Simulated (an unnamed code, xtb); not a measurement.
Final energies of C3H12Si2 (drawn as CC(C)([SiH3])[SiH3]), multiplicity 1 in kcal/mol relative to the start "torsions set: H6-C1-C2-Si4 = 180 deg, Si4-C2-C3-H9 = -60 deg, Si5-C2-Si4-H12 = 120 deg", each level at its own relaxed geometry (xtb for GFN2-xTB, else the unnamed code in def2-TZVP; the unnamed code runs restricted). Saddle points were followed down their imaginary modes. A star marks a level that ends at another structure (bonds, symmetry or shape) than PBE0. A few starts can't show that the lowest structure is among them.

The structure taken as zero, at PBE0/def2-TZVP:

```xyz
17

C     -0.0816    -0.9285     1.3075
C     -0.0814    -0.0038     0.0813
C     -1.3374     0.8799     0.0816
Si     1.4498     1.0949     0.1332
Si    -0.0614    -1.0520    -1.4857
H     -0.9657    -1.5759     1.3115
H     -0.1030    -0.3487     2.2371
H      0.8001    -1.5744     1.3419
H     -1.3837     1.4969     0.9860
H     -2.2474     0.2697     0.0611
H     -1.3727     1.5534    -0.7792
H      1.4876     2.0114    -1.0392
H      1.4186     1.9180     1.3761
H      2.6931     0.2762     0.1404
H      1.1394    -1.9311    -1.5233
H     -1.2785    -1.9127    -1.5136
H     -0.0628    -0.1924    -2.7010
```
Charge 0, spin multiplicity 1.

```tsv
start	ends at PBE0 as	GFN2-xTB	PBE	PBE0
flat 2D drawing with 0.05 A of noise	same bonds (C2v); against the zero: nearly the same geometry	4.3*	0.0	0.0
torsions set: H6-C1-C2-Si4 = 180 deg, Si4-C2-C3-H9 = -60 deg, Si5-C2-Si4-H12 = 120 deg	same bonds (C2v)	0.0	0.0	0.0
```

* flat 2D drawing with 0.05 A of noise, GFN2-xTB: C[SiH2][C@@H](C)[SiH3] (C1).
